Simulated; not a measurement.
Geometry (Å), basis def2-TZVPD:
```xyz
17

C      2.63375     0.00260    -0.52504
C      1.14168     0.31490    -0.63146
C      0.29659    -0.38935     0.43612
C     -1.19205    -0.07325     0.33044
C     -1.61628     1.04094     1.04788
C     -1.92059    -0.91134    -0.50797
H      3.03066     0.30758     0.44876
H      3.21766     0.51516    -1.29669
H      2.81881    -1.07167    -0.62775
H      0.76760     0.02186    -1.61598
H      0.97811     1.39236    -0.54465
H      0.45123    -1.47153     0.34662
H      0.66681    -0.09469     1.42556
H     -2.63924     1.39938     0.99578
H     -0.92807     1.59275     1.67801
H     -1.44915    -1.75575    -0.99785
H     -2.97301    -0.74241    -0.71167
```

Output of a run of the program:

```
WARN dft: RAYON_NUM_THREADS=12 ignored (pool sized by the plan → 12); use --threads N
Functional definition: PBE0
integrals: 0.28 GiB planned
1605 factors; their error is unknown
0.49 GiB of the device are held for the grids
1.89 GiB of device memory are held for the factors and their scratch space
mean field: 2.45 GiB planned
mean field evaluation 1: about -6384.6988 eV, gradient 6.3e1 eV
mean field evaluation 2: about -6355.3346 eV, gradient 9.7e1 eV
mean field evaluation 4: about -6394.4852 eV, gradient 8.6e0 eV
mean field evaluation 8: about -6394.7506 eV, gradient 3.4e-1 eV
mean field evaluation 16: about -6394.7199 eV, gradient 9.5e-3 eV
mean field -6394.71991189 eV, -235.0016222651 hartree, gradient 1.0e-5 eV, S^2 0.000000; 0 other end points of the search recorded, 0 dependent functions left out
the calculation of the forces begins
reference -6394.71995699 eV, -235.0016239224 hartree; 24, 24 occupied and 297, 297 virtual orbitals, 1605 factors
Total energy: -6394.71995699 eV, -235.0016239224 hartree
Atom 0 at     2.633749     0.002602    -0.525044 Å, force    -0.198884     0.032858    -0.003139 eV/Å
Atom 1 at     1.141681     0.314895    -0.631458 Å, force     0.095854    -0.128401     0.145620 eV/Å
Atom 2 at     0.296585    -0.389351     0.436121 Å, force    -0.043806     0.123857    -0.149463 eV/Å
Atom 3 at    -1.192047    -0.073252     0.330444 Å, force     0.085565    -0.028213     0.018330 eV/Å
Atom 4 at    -1.616279     1.040936     1.047883 Å, force     0.029397    -0.111928    -0.086485 eV/Å
Atom 5 at    -1.920591    -0.911335    -0.507970 Å, force     0.062286     0.101585     0.082104 eV/Å
Atom 6 at     3.030662     0.307582     0.448759 Å, force     0.008528     0.008711     0.023129 eV/Å
Atom 7 at     3.217664     0.515158    -1.296692 Å, force     0.004359     0.011542    -0.015481 eV/Å
Atom 8 at     2.818806    -1.071665    -0.627747 Å, force     0.003178    -0.025580    -0.003713 eV/Å
Atom 9 at     0.767596     0.021863    -1.615976 Å, force    -0.018391    -0.009738    -0.041289 eV/Å
Atom 10 at     0.978114     1.392358    -0.544655 Å, force    -0.010169     0.044895     0.001595 eV/Å
Atom 11 at     0.451227    -1.471535     0.346618 Å, force    -0.004300    -0.041008    -0.007534 eV/Å
Atom 12 at     0.666807    -0.094689     1.425557 Å, force     0.004525     0.017519     0.038166 eV/Å
Atom 13 at    -2.639236     1.399382     0.995780 Å, force    -0.048239     0.016143    -0.005351 eV/Å
Atom 14 at    -0.928071     1.592752     1.678014 Å, force     0.045549     0.025846     0.036130 eV/Å
Atom 15 at    -1.449155    -1.755755    -0.997850 Å, force     0.033567    -0.048699    -0.022826 eV/Å
Atom 16 at    -2.973006    -0.742412    -0.711667 Å, force    -0.049019     0.010612    -0.009792 eV/Å
Dipole moment:     1.369282    -0.022349    -0.244189 e Å
```

Problem. Write an input that produces this run.

Solution. Several could match; the one computed here: 
Input:
```yaml
crystal:
  periodic: [false, false, false]
  atoms:
    - {symbol: C, position_ang: [2.63374915, 0.00260165, -0.52504426]}
    - {symbol: C, position_ang: [1.14168075, 0.31489507, -0.63145777]}
    - {symbol: C, position_ang: [0.29658534, -0.38935146, 0.43612118]}
    - {symbol: C, position_ang: [-1.19204730, -0.07325186, 0.33044447]}
    - {symbol: C, position_ang: [-1.61627854, 1.04093550, 1.04788325]}
    - {symbol: C, position_ang: [-1.92059094, -0.91133522, -0.50797020]}
    - {symbol: H, position_ang: [3.03066208, 0.30758182, 0.44875890]}
    - {symbol: H, position_ang: [3.21766414, 0.51515787, -1.29669235]}
    - {symbol: H, position_ang: [2.81880605, -1.07166530, -0.62774749]}
    - {symbol: H, position_ang: [0.76759569, 0.02186269, -1.61597562]}
    - {symbol: H, position_ang: [0.97811399, 1.39235768, -0.54465482]}
    - {symbol: H, position_ang: [0.45122721, -1.47153454, 0.34661841]}
    - {symbol: H, position_ang: [0.66680733, -0.09468878, 1.42555719]}
    - {symbol: H, position_ang: [-2.63923637, 1.39938192, 0.99577957]}
    - {symbol: H, position_ang: [-0.92807053, 1.59275152, 1.67801403]}
    - {symbol: H, position_ang: [-1.44915477, -1.75575468, -0.99785037]}
    - {symbol: H, position_ang: [-2.97300578, -0.74241249, -0.71166741]}
basis:
  gaussian:
    orbitals: def2-TZVPD
hamiltonian:
  xc: {name: PBE0}
total_charge: -1
output: {forces: true}
```
